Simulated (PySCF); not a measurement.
Caution: the restricted solution is unstable towards spin-unrestricted or complex orbitals, so a lower solution exists and this singlet may not be the ground state.  The multiplicity was assumed; other spin states weren't computed.

Z-matrix (Å, degrees):
```
Cr
Cr 1 1.6294
N 2 1.9834 1 99.26
H 3 1.0168 2 133.66 1 180.00
C 3 1.3285 4 114.20 2 -180.00
N 5 1.3285 3 117.21 4 -180.00
H 6 1.0168 5 114.20 3 -180.00
H 5 1.1060 3 121.40 4 0.00
N 1 1.9834 2 99.26 3 -180.00
H 9 1.0168 1 133.66 2 -179.99
C 9 1.3285 10 114.20 1 180.00
N 11 1.3285 9 117.21 10 180.00
H 12 1.0168 11 114.20 9 180.00
H 11 1.1060 12 121.40 13 0.00
```
Charge 0, multiplicity 1.

**Question.** Give the HOMO, dipole moment and HOMO–LUMO gap at the level PySCF with TPSSh-D3(BJ)/def2-TZVP // r2SCAN-D4/def2-SVP.

**Answer.** 
The HOMO is -3.85 eV and the dipole moment comes out as 0.00 D. The HOMO–LUMO gap is 2.82 eV.
